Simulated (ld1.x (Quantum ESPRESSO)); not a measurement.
**BLYP TM semilocal dataset for molybdenum, non-relativistic all-electron reference.**

ld1.x (Quantum ESPRESSO) 7.5 was run on this input:

```
&input
   title='Mo', zed=42., rel=0, dft='BLYP', iswitch=3,
   config='[Kr] 4d5 5s1 5p0',
   nld=3, rlderiv=2.45, eminld=-6.0, emaxld=5.0, deld=0.02
 /
 &inputp
   pseudotype=1, tm=.true., lloc=1,
   nlcc=.true., new_core_ps=.true., rcore=1.30,
   file_pseudopw='Mo.pp', file_wfcaegen='ae.wfc', file_wfcncgen='nc.wfc'
 /
3
4S  1  0   2.00   0.00  1.40  1.40  0.0
4D  3  2   5.00   0.00  2.25  2.25  0.0
4P  2  1   6.00   0.00  1.65  1.65  0.0
 &test
   configts(1)='4s2 4p6 4d5 5s1 5p0'
 /
```

Command:

```bash
ld1.x < Mo.in > Mo.out
```

Output (shortened: banner, matrices, multipoles, cross overlaps and the repeated all-electron block are left out):

```
Program LD1 v.7.5
     --------------------------- All-electron run ----------------------------

     Mo

     atomic number is 42.00
     dft =BLYP   lsd =0 sic =0 latt =0  beta=0.20 tr2=1.0E-14
     Exchange-correlation= BLYP
                           (   1   3   1   3   0   0   0)
     mesh =1229 r(mesh) = 100.71859 a.u. xmin = -7.00 dx = 0.01250
     1 Ry =  13.60569312 eV

     n l     nl                  e(Ry)          e(Ha)          e(eV)
     1 0     1S 1( 2.00)     -1420.6413      -710.3207    -19328.8099
     2 0     2S 1( 2.00)      -197.2469       -98.6235     -2683.6813
     2 1     2P 1( 6.00)      -181.7013       -90.8506     -2472.1715
     3 0     3S 1( 2.00)       -33.4157       -16.7078      -454.6434
     3 1     3P 1( 6.00)       -27.4412       -13.7206      -373.3568
     4 0     4S 1( 2.00)        -4.4569        -2.2284       -60.6389
     4 1     4P 1( 6.00)        -2.7619        -1.3810       -37.5778
     3 2     3D 1(10.00)       -16.4874        -8.2437      -224.3228
     4 2     4D 1( 5.00)        -0.2844        -0.1422        -3.8698
     5 0     5S 1( 1.00)        -0.2767        -0.1383        -3.7645
     5 1     5P 1( 0.00)        -0.0736        -0.0368        -1.0016

     final scf error:  1.0E-14 reached in  38 iterations

     Etot =   -7954.954609 Ry,   -3977.477304 Ha, -108232.671217 eV

     Ekin =    7951.552748 Ry,    3975.776374 Ha,  108186.386538 eV
     Encl =  -18941.527660 Ry,   -9470.763830 Ha, -257712.612624 eV
     Eh   =    3278.454015 Ry,    1639.227007 Ha,   44605.639242 eV
     Exc  =    -243.433711 Ry,    -121.716856 Ha,   -3312.084374 eV

     normalization and overlap integrals

     s(1S/1S) =  1.000000  <r> =   0.0363  <r2> =    0.0018  r(max) =   0.0241
     s(2S/2S) =  1.000000  <r> =   0.1587  <r2> =    0.0296  r(max) =   0.1336
     s(2P/2P) =  1.000000  <r> =   0.1360  <r2> =    0.0225  r(max) =   0.1054
     s(3S/3S) =  1.000000  <r> =   0.4410  <r2> =    0.2225  r(max) =   0.3965
     s(3P/3P) =  1.000000  <r> =   0.4359  <r2> =    0.2209  r(max) =   0.3819
     s(4S/4S) =  1.000000  <r> =   1.1349  <r2> =    1.4614  r(max) =   1.0124
     s(4P/4P) =  1.000000  <r> =   1.2485  <r2> =    1.7910  r(max) =   1.0777
     s(3D/3D) =  1.000000  <r> =   0.4146  <r2> =    0.2065  r(max) =   0.3206
     s(4D/4D) =  1.000000  <r> =   1.9754  <r2> =    4.9482  r(max) =   1.3666
     s(5S/5S) =  1.000000  <r> =   3.7273  <r2> =   16.0491  r(max) =   3.0414
     s(5P/5P) =  1.000000  <r> =   5.5436  <r2> =   36.6931  r(max) =   4.2094

     ------------------------ End of All-electron run ------------------------

     --------------------- Generating NC pseudopotential ---------------------

      Generating local pot.: lloc=1, matching radius rcloc =   1.6500

      Computing core charge for nlcc:

       r > 1.32 : true rho core
      Core charge pseudized with two Bessel functions
      Integrated core pseudo-charge :   2.15

      Wfc   4S  rcut= 1.401  Using Troullier-Martins method

      Wfc   4D  rcut= 2.253  Using Troullier-Martins method

     ------------------- End of pseudopotential generation -------------------

     Computing logarithmic derivative in   2.44391
     Message from routine run_pseudo:
     Warning: convergence not achieved
     Computing logarithmic derivative in   2.44391
     Computing the partial wave expansion
     R is outside the sphere for l=    0 j= 0.00
       no projector for channel:   1
     R is outside the sphere for l=    2 j= 0.00

     ---------------------- Testing the pseudopotential ----------------------

     Mo

     atomic number is 42.00   valence charge is 14.00
     dft =BLYP   lsd =0 sic =0 latt =0  beta=0.20 tr2=1.0E-14
     mesh =1229 r(mesh) = 100.71859 xmin = -7.00 dx = 0.01250

     n l     nl             e AE (Ry)        e PS (Ry)    De AE-PS (Ry)
     1 0     4S   1( 2.00)       -4.45688       -4.45688        0.00000
     2 1     4P   1( 6.00)       -2.76192       -2.76192        0.00000
     3 2     4D   1( 5.00)       -0.28443       -0.28443       -0.00000
     2 0     5S   1( 1.00)       -0.27668       -0.28833        0.01165  !
     3 1     5P   1( 0.00)       -0.07362       -0.07587        0.00225

     eps = 4.1E-14  iter =201

     Etot =   -7954.954609 Ry,   -3977.477304 Ha, -108232.671217 eV
     Etotps =  -136.651882 Ry,     -68.325941 Ha,   -1859.243578 eV

     Ekin =      43.131576 Ry,      21.565788 Ha,     586.834990 eV
     Encl =    -275.092108 Ry,    -137.546054 Ha,   -3742.818802 eV
     Ehrt =     111.877051 Ry,      55.938526 Ha,    1522.164825 eV
     Ecxc =     -17.822424 Ry,      -8.911212 Ha,    -242.486431 eV
     (Ecc =      -1.591900 Ry,      -0.795950 Ha,     -21.658902 eV)
     Epseu=       1.254022 Ry,       0.627011 Ha,      17.061840 eV

     ---------------------- End of pseudopotential test ----------------------
```

ld1.x takes every shell without a wave as core, so the model core holds the 5s electrons as well and exchange and correlation see them twice. This cancels in the reference configuration, but the file is broken for other ones, and its errors say nothing about a proper core correction.

Generation and configuration tests took about 1.9 s on one core of a shared server CPU.

Transferability test of the new file with ld1.x, input:

```
&input
   title='Mo', zed=42., rel=0, dft='BLYP', iswitch=2,
   config='[Kr] 4d5 5s1 5p0'
 /
 &test
   file_pseudo='Mo.pp', nconf=8,
   configts(1)='4s2 4p6 4d5 5s1 5p0',
   configts(2)='4s2 4p6 4d5 5s0 5p0',
   configts(3)='4s2 4p6 4d4 5s0 5p0',
   configts(4)='4s2 4p6 4d3 5s0 5p0',
   configts(5)='4s1 4p6 4d5 5s1 5p0',
   configts(6)='4s2 4p6 4d4 5s1 5p1',
   configts(7)='4s2 4p6 4d5 5s0 5p1',
   configts(8)='4s2 4p6 4d2 5s0 5p0'
 /
```

```bash
ld1.x < Mo.test.in > Mo.test.out
```

Pseudopotential blocks of its output, shortened (energy terms left out; the distinct warnings before each block abridged to one line each):

```
     ---------------------- Testing the pseudopotential ----------------------

     n l     nl             e AE (Ry)        e PS (Ry)    De AE-PS (Ry)
     1 0     4S   1( 2.00)       -4.45688       -4.45688        0.00000
     2 1     4P   1( 6.00)       -2.76192       -2.76192        0.00000
     3 2     4D   1( 5.00)       -0.28443       -0.28443       -0.00000
     2 0     5S   1( 1.00)       -0.27668       -0.28833        0.01165  !
     3 1     5P   1( 0.00)       -0.07362       -0.07587        0.00225

     eps = 8.9E-15  iter = 50

     Etot =   -7954.954609 Ry,   -3977.477304 Ha, -108232.671217 eV
     Etotps =  -136.651882 Ry,     -68.325941 Ha,   -1859.243575 eV

     ---------------------- End of pseudopotential test ----------------------

          ---------------------- Testing the pseudopotential ----------------------

     n l     nl             e AE (Ry)        e PS (Ry)    De AE-PS (Ry)
     1 0     4S   1( 2.00)       -4.95311       -4.97058        0.01747  !
     2 1     4P   1( 6.00)       -3.25969       -3.27626        0.01657  !
     3 2     4D   1( 5.00)       -0.77299       -0.78779        0.01480  !
     2 0     5S   1( 0.00)       -0.69893       -0.72987        0.03093  !
     3 1     5P   1( 0.00)       -0.43405       -0.45639        0.02234  !

     eps = 8.3E-15  iter =101

     Etot =   -7954.471797 Ry,   -3977.235899 Ha, -108226.102227 eV
     Etotps =  -136.148263 Ry,     -68.074132 Ha,   -1852.391487 eV
     dEtot_ae =       0.482812 Ry
     dEtot_ps =       0.503619 Ry,   Delta E=      -0.020807 Ry

     ---------------------- End of pseudopotential test ----------------------

          ---------------------- Testing the pseudopotential ----------------------

     n l     nl             e AE (Ry)        e PS (Ry)    De AE-PS (Ry)
     1 0     4S   1( 2.00)       -5.81183       -5.83176        0.01992  !
     2 1     4P   1( 6.00)       -4.10654       -4.12613        0.01959  !
     3 2     4D   1( 4.00)       -1.54635       -1.56491        0.01856  !
     2 0     5S   1( 0.00)       -1.27611       -1.32279        0.04668  !
     3 1     5P   1( 0.00)       -0.93718       -0.97337        0.03619  !

     eps = 5.8E-15  iter =184

     Etot =   -7953.323714 Ry,   -3976.661857 Ha, -108210.481764 eV
     Etotps =  -134.983168 Ry,     -67.491584 Ha,   -1836.539567 eV
     dEtot_ae =       1.630895 Ry
     dEtot_ps =       1.668714 Ry,   Delta E=      -0.037819 Ry

     ---------------------- End of pseudopotential test ----------------------

          ---------------------- Testing the pseudopotential ----------------------

     n l     nl             e AE (Ry)        e PS (Ry)    De AE-PS (Ry)
     1 0     4S   1( 2.00)       -6.80745       -6.82530        0.01785  !
     2 1     4P   1( 6.00)       -5.08431       -5.10307        0.01876  !
     3 2     4D   1( 3.00)       -2.44139       -2.45952        0.01813  !
     2 0     5S   1( 0.00)       -1.93490       -1.99779        0.06289  !
     3 1     5P   1( 0.00)       -1.52874       -1.57770        0.04897  !

     eps = 8.5E-15  iter = 35

     Etot =   -7951.338728 Ry,   -3975.669364 Ha, -108183.474654 eV
     Etotps =  -132.979445 Ry,     -66.489722 Ha,   -1809.277520 eV
     dEtot_ae =       3.615881 Ry
     dEtot_ps =       3.672437 Ry,   Delta E=      -0.056557 Ry

     ---------------------- End of pseudopotential test ----------------------

          ---------------------- Testing the pseudopotential ----------------------

     n l     nl             e AE (Ry)        e PS (Ry)    De AE-PS (Ry)
     1 0     4S   1( 1.00)       -5.35064       -5.36030        0.00966  !
     2 1     4P   1( 6.00)       -3.63055       -3.63933        0.00877  !
     3 2     4D   1( 5.00)       -1.03765       -1.03916        0.00151
     2 0     5S   1( 1.00)       -0.79506       -0.82358        0.02853  !
     3 1     5P   1( 0.00)       -0.49949       -0.51488        0.01539  !

     eps = 9.6E-15  iter = 25

     Etot =   -7950.068874 Ry,   -3975.034437 Ha, -108166.197409 eV
     Etotps =  -131.760896 Ry,     -65.880448 Ha,   -1792.698319 eV
     dEtot_ae =       4.885735 Ry
     dEtot_ps =       4.890986 Ry,   Delta E=      -0.005251 Ry

     ---------------------- End of pseudopotential test ----------------------

          Warning: convergence not achieved
     ---------------------- Testing the pseudopotential ----------------------

     n l     nl             e AE (Ry)        e PS (Ry)    De AE-PS (Ry)
     1 0     4S   1( 2.00)       -4.76635       -4.75681       -0.00954  !
     2 1     4P   1( 6.00)       -3.06189       -3.05331       -0.00857  !
     3 2     4D   1( 4.00)       -0.52604       -0.51921       -0.00683  !
     2 0     5S   1( 1.00)       -0.39293       -0.40396        0.01103  !
     3 1     5P   1( 1.00)       -0.14572       -0.14459       -0.00113

     eps = 9.9E-14  iter =201

     Etot =   -7954.661420 Ry,   -3977.330710 Ha, -108228.682176 eV
     Etotps =  -136.362192 Ry,     -68.181096 Ha,   -1855.302132 eV
     dEtot_ae =       0.293189 Ry
     dEtot_ps =       0.289691 Ry,   Delta E=       0.003498 Ry

     ---------------------- End of pseudopotential test ----------------------

          ---------------------- Testing the pseudopotential ----------------------

     n l     nl             e AE (Ry)        e PS (Ry)    De AE-PS (Ry)
     1 0     4S   1( 2.00)       -4.55190       -4.55468        0.00278
     2 1     4P   1( 6.00)       -2.85748       -2.85982        0.00234
     3 2     4D   1( 5.00)       -0.37445       -0.37569        0.00125
     2 0     5S   1( 0.00)       -0.33992       -0.35270        0.01278  !
     3 1     5P   1( 1.00)       -0.12040       -0.12127        0.00087

     eps = 8.9E-15  iter =100

     Etot =   -7954.743388 Ry,   -3977.371694 Ha, -108229.797411 eV
     Etotps =  -136.429784 Ry,     -68.214892 Ha,   -1856.221772 eV
     dEtot_ae =       0.211221 Ry
     dEtot_ps =       0.222098 Ry,   Delta E=      -0.010878 Ry

     ---------------------- End of pseudopotential test ----------------------

          ---------------------- Testing the pseudopotential ----------------------

     n l     nl             e AE (Ry)        e PS (Ry)    De AE-PS (Ry)
     1 0     4S   1( 2.00)       -7.90767       -7.91814        0.01047  !
     2 1     4P   1( 6.00)       -6.16207       -6.17539        0.01332  !
     3 2     4D   1( 2.00)       -3.43313       -3.44528        0.01215  !
     2 0     5S   1( 0.00)       -2.66179       -2.74184        0.08005  !
     3 1     5P   1( 0.00)       -2.19388       -2.25562        0.06175  !

     eps = 5.0E-15  iter =153

     Etot =   -7948.408796 Ry,   -3974.204398 Ha, -108143.610890 eV
     Etotps =  -130.033825 Ry,     -65.016912 Ha,   -1769.200316 eV
     dEtot_ae =       6.545813 Ry
     dEtot_ps =       6.618058 Ry,   Delta E=      -0.072244 Ry

     ---------------------- End of pseudopotential test ----------------------
```
